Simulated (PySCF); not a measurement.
## Two-component Hartree-Fock for Ra⁵⁹⁺ (radium, charge +59)

Start: [Ar] 3d10 4s1; 4s1/2 filled at m_j = +1/2. Calculated with PySCF 2.14 in an uncontracted even-tempered set (16 s from 10 bohr⁻², ratio 2.8; 13 p from 13 bohr⁻², ratio 2.8; 8 d from 24 bohr⁻², ratio 2.8; 4 f from 52 bohr⁻², ratio 3): generalised Hartree-Fock with the X2C-1e Hamiltonian and a Gaussian nucleus; one run each with spin-orbit coupling (SO) switched off, then screened by Boettger's factors.

| spinor shell | electrons | ε, spin-free (eV) | ε, screened SO (eV) | weight of nominal j (screened SO) | rms radius, screened SO (bohr) |
| --- | --- | --- | --- | --- | --- |
| 1s1/2 | 2 | -108142.5 | -108086.8 | 1.000 | 0.0163 |
| 2s1/2 | 2 | -22896.0 | -22879.4 | 1.000 | 0.0659 |
| 2p1/2 | 2 | -19888.4 | -22152.8 | 1.000 | 0.0554 |
| 2p3/2 | 4 | -19888.4 | -19058.0 | 1.000 | 0.0644 |
| 3s1/2 | 2 | -8189.2 | -8184.6 | 1.000 | 0.166 |
| 3p1/2 | 2 | -7324.5 | -7868.1 | 1.000 | 0.158 |
| 3p3/2 | 4 | -7324.5 | -7120.8 | 1.000 | 0.174 |
| 3d3/2 | 4 | -6544.0 | -6637.3 | 1.000 | 0.150 |
| 3d5/2 | 6 | -6544.0 | -6480.6 | 1.000 | 0.155 |
| 4s1/2 | 1 | -4013.7 | -4012.7 | 1.000 | 0.341 |

| quantity | spin-free | screened SO |
| --- | --- | --- |
| E (hartree) | -22039.98651 | -22098.93278 |
| M_J | 1/2 | 1/2 |
| ⟨J²⟩ | 0.750 | 0.750 |
| ⟨L²⟩ | 0.000 | 0.137 |
| ⟨S²⟩ | 0.750 | 0.887 |

Each row is a mean over spinors that exchange with the open shell spreads, by up to 7.770 eV (3s1/2).

Breit and QED terms are absent; they matter most for the inner s and p1/2 levels.

Densities and radii are taken from the X2C orbitals without a picture-change correction, which distorts them close to the nucleus.

Without spin-orbit coupling the j labels of p, d and f shells carry no meaning; the spin-free column gives the mean over the occupied spinors of each nl shell.
